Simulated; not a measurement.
Breaking the Sn1–O2 bond in SnO (multiplicity 1 held). Energies count from the point at 1.832 Å.


Restricted levels (R-, RO-) in cc, def2 and unpolarised 6-31G sets keep to the state of the molecule at rest. Unrestricted levels (U-) break spin symmetry where that is lower. Active spaces are followed from rest. Of the coupled-cluster curves, these end over 12 kcal/mol above U-CCSD(T), on another limit or by the restricted method's failure: R-CCSDT(Q)/def2-SVP. Curves can end on different states. The R-CCSDT(Q) dip to -3.10 eV at 2.473 Å is a breakdown of that calculation, not a second minimum.

Cores are frozen in the correlated methods. Filled d and f shells under p-block atoms count as core.

Programs: an electronic-structure code with Gaussian orbitals.  In def2 rows elements past Kr take small-core potentials, without spin–orbit coupling.

Energies in eV.

```
R (Å)  U-HF/def2-SVP  R-SCS-MP2/def2-SVP  U-SCS-MP2/def2-SVP  U-CCSD(T)/def2-SVP  R-CCSDT(Q)/def2-SVP  FIC-MRCISD+Q on CASSCF(10,8)/def2-SVP
-----  -------------  ------------------  ------------------  ------------------  -------------------  -------------------------------------
1.465           5.07                5.78                4.23                5.67                 5.83                                   5.74
1.649           0.92                1.20               -0.35                1.10                 1.24                                   1.18
1.832           0.00                0.00                0.00                0.00                 0.00                                   0.00
2.015          -0.10                0.23                0.30                0.22                 0.14                                   0.21
2.198           0.30                1.14                0.79                1.01                 0.66                                   0.92
2.473           1.07                4.32                2.06                2.43                -3.10                                   2.10
2.748           1.27                6.42                3.17                3.25                 6.40                                   3.09
3.206           1.35                7.91                3.35                4.40                 7.18                                   4.09
3.663           1.40                8.58                3.43                4.55                 7.64                                   4.50
4.213           1.44                8.93                3.49                4.62                 7.88                                   4.68
4.946           1.47                9.08                3.52                4.66                 7.96                                   4.72
5.862           1.48                9.12                3.53                4.67                 7.97                                   4.73
7.327           1.49                9.13                3.54                4.67                 7.97                                   4.73
```

Doubts at one or more of the structures used: a spin-contaminated determinant (U-HF/def2-SVP, U-SCS-MP2/def2-SVP, U-CCSD(T)/def2-SVP); a restricted determinant that unrestricted orbitals would lower (R-SCS-MP2/def2-SVP, R-CCSDT(Q)/def2-SVP); T1 above 0.05 (U-CCSD(T)/def2-SVP, R-CCSDT(Q)/def2-SVP); the program's own flag: large difference (U-CCSD(T)/def2-SVP).
